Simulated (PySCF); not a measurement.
Property card for C(GeH3)4 (CH12Ge4)

Species: C(GeH3)4, CH12Ge4.
Bonds: C1–Ge2, C1–Ge3, C1–Ge4, C1–Ge5. Hydrogens: H6, H7, H8 on Ge2; H9, H10, H11 on Ge3; H12, H13, H14 on Ge4; H15, H16, H17 on Ge5.

**PBE0-D3(BJ)/def2-SVP geometry optimisation, gas phase (PySCF)**

* Point group: Td
* Rotational constants A, B, C: 0.609, 0.609, 0.608 GHz

From PBE0/def2-SVPD ground state and vertical TDDFT (core frozen in the response) (PySCF):

* Dipole moment: 0.00 D by symmetry (numerical residue 0.01 D)
* HOMO energy: -8.42 eV
* LUMO energy: -0.21 eV
* HOMO–LUMO gap: 8.21 eV
* Lowest singlet excitation: 7.10 eV (175 nm, f = 0.032 summed over 3 states within 0.01 eV)
* Strongest line among the 15 lowest singlet transitions: S4/S5/S6 at 7.50 eV (165 nm, f = 0.572 summed over these states)
* Lowest triplet excitation (Tamm–Dancoff): 6.71 eV
* Static isotropic polarisability: 137.2 au
* Electronic spatial extent ⟨r²⟩ about the centre of nuclear charge: 2316 bohr²

From B3LYP/pcSseg-1 (pcSseg-2 on Ge) ground state and GIAO shieldings, non-relativistic (PySCF):

- 13C chemical shifts (computed TMS as zero) by class: -21.8 (C1) ppm
- 1H chemical shifts (computed TMS as zero) by class: 4.18 (H6/H7/H8/H9/H10/H11/H12/H13/H14/H15/H16/H17) ppm
- Isotropic shieldings of nuclei other than C and H, by class: 1466 (Ge2/Ge3/Ge4/Ge5) ppm

From delta-SCF UKS SCAN, pcX-2 on the ionised atom, pcseg-1 elsewhere, spin-free X2C (PySCF):

* Core binding energies: C1s 289.7 (C1) eV

Monoisotopic mass (most abundant isotopes): 319.7786 u.

The rotational constants are those of a spherical top; the small spread among constants that symmetry makes equal is optimisation noise. The polarisability is 20.34 Å³ as a volume (1 au = 0.148185 Å³), or 0.94 au for each of the 146 electrons. The vertical singlet–triplet gap S1 − T1 is 0.39 eV (TDDFT singlet less Tamm–Dancoff triplet). Point group Td forbids a permanent dipole, so the rigid molecule has no electric-dipole pure rotational spectrum. The 15 singlets span 7.10 to 7.91 eV, and their oscillator strengths add up to 0.61. No computed singlet falls in the visible range (750 to 380 nm, 1.65 to 3.26 eV); S1 lies 3.84 eV above its blue end.

 Relativistic effects, spin–orbit coupling among them, are left out (core-ionisation runs apart) although an element past zinc is present. Atoms bound to Ge lack the heavy atom's spin–orbit term in their shielding, so their NMR values are less reliable.

Cost: 4 timed runs behind this (inputs of 17 atoms) needed 42 s to 11 min of wall time each, on one thread of Intel Xeon at 2.5 GHz. Among them: B3LYP/pcSseg-1 Ge:pcSseg-2 NMR shielding, 5.1 min; TDDFT PBE0/def2-SVPD, 6 min; PBE0-D3(BJ)/def2-SVP geometry optimisation, 11 min. Each time covers all that its run computed. The hosts were shared with other jobs, which can slow a run.
